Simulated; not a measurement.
All-electron atom: U II in [Rn] 5f5 (not the ground configuration). All-electron calculation, Dirac Kohn-Sham, PBE, spin-unpolarised, spherical densities, finite nucleus; open shells fill j = l - 1/2 first; Fermi nuclear charge, rms radius 5.8571 fm. Program: a radial shooting solver on a logarithmic mesh with Libxc functionals.

Spin-orbit splittings of the eigenvalues, e(l+1/2) - e(l-1/2), with zeta = 2 splitting/(2l+1) and mean radii in bohr:

| shell | occ. | splitting (eV) | zeta (eV) | <r> j=l-1/2 | <r> j=l+1/2 |
|---|---|---|---|---|---|
| 2p | 6 | 3827 | 2551 | 0.04577 | 0.05599 |
| 3p | 6 | 881.6 | 587.8 | 0.1382 | 0.1566 |
| 3d | 10 | 179.0 | 71.58 | 0.1351 | 0.1405 |
| 4p | 6 | 229.8 | 153.2 | 0.3183 | 0.3548 |
| 4d | 10 | 42.28 | 16.91 | 0.3516 | 0.3626 |
| 4f | 14 | 11.01 | 3.146 | 0.3521 | 0.3575 |
| 5p | 6 | 54.16 | 36.10 | 0.6957 | 0.7753 |
| 5d | 10 | 7.976 | 3.191 | 0.8720 | 0.9009 |
| 5f | 5 | 0.6397 | 0.1828 | 1.802 | 1.985 |
| 6p | 6 | 8.090 | 5.393 | 1.699 | 1.963 |

Run time: the calculation behind this needed 0.3 s (wall time) on one thread (processor not recorded).
